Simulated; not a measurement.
All-electron atom: the protactinium ion Pa55+ in [Kr] (the NIST ground configuration). Calculated with a radial shooting solver on a logarithmic mesh with Libxc functionals: Dirac Kohn-Sham, PBE, spin-unpolarised, spherical densities, finite nucleus; Fermi nuclear charge, rms radius 5.6995 fm.

Spin-orbit splittings of the eigenvalues, e(l+1/2) - e(l-1/2), with zeta = 2 splitting/(2l+1) and mean radii in bohr:

| shell | occ. | splitting (eV) | zeta (eV) | <r> j=l-1/2 | <r> j=l+1/2 |
|---|---|---|---|---|---|
| 2p | 6 | 3631 | 2421 | 0.04656 | 0.05661 |
| 3p | 6 | ? | ? | 0.1385 | 0.1556 |
| 3d | 10 | 178.4 | 71.37 | 0.1340 | 0.1390 |
| 4p | 6 | 289.6 | 193.1 | 0.2906 | 0.3154 |

Estimate the 3p splitting.

Answer. 863.1 eV (zeta = 575.4 eV).

Timing: the run behind this took 0.09 s of wall time on one thread (processor not recorded).
